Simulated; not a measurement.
The numbers below are computed, except where a source is named.
The radium ion Ra2+, configuration [Rn] (the NIST ground configuration).

Code: a radial shooting solver on a logarithmic mesh with Libxc functionals. Model: scalar-relativistic Kohn-Sham, PBE, spin-polarised, spherical densities, finite nucleus; Fermi nuclear charge, rms radius 5.7211 fm.

Energy parts (eV):
total: -679260.86
kinetic: 784426.30
electron-nucleus: -1706574.92
Hartree: 254747.29
exchange-correlation: -11859.53

Orbitals (lengths in bohr, moments of r in powers of bohr; r(max) is where P^2 peaks):
orbital  occ.  eigenvalue (eV)       <r^4>    r(max)
1s          2        -104132.6   2.475e-07  0.008785
2s          2        -19149.77  0.00003462   0.05166
2p          6        -16146.39  0.00003024   0.04364
3s          2        -4759.847    0.001227    0.1459
3p          6        -3915.593    0.001420    0.1476
3d         10        -3130.363    0.001092    0.1204
4s          2        -1177.124     0.02552    0.3260
4p          6        -900.7316     0.03484    0.3463
4d         10        -604.8177     0.04480    0.3502
4f         14        -284.9997     0.05758    0.3080
5s          2        -254.5948      0.5054    0.6889
5p          6        -172.0604      0.8437    0.7652
5d         10         -81.6101       1.971    0.8809
6s          2         -47.1927       14.00     1.518
6p          6         -28.6637       33.79     1.828

The highest occupied level is 6p at -28.664 eV. The electron density at the nucleus is 4.848e+06 e/bohr^3 (large components only). For comparison, the ionisation energy in NIST's Atomic Spectra Database is 31 eV (theoretical). In exact Kohn-Sham theory the highest level is minus the ionisation energy, but local and semilocal functionals leave it too shallow, through self-interaction and a potential that decays too fast; potentials with the right tail come closer. The density falls to 0.001 e/bohr^3 at r = 3.92 bohr. Summed over all electrons, <r^2> = 57.79 bohr^2, which gives a Langevin (diamagnetic) susceptibility term of -45.8 x 10^-6 cm^3/mol.

Beside tabulated values, note that scalar-relativistic runs lack spin-orbit coupling.

Time and hardware: the calculation behind this took 0.31 s of wall time on one thread (processor not recorded).
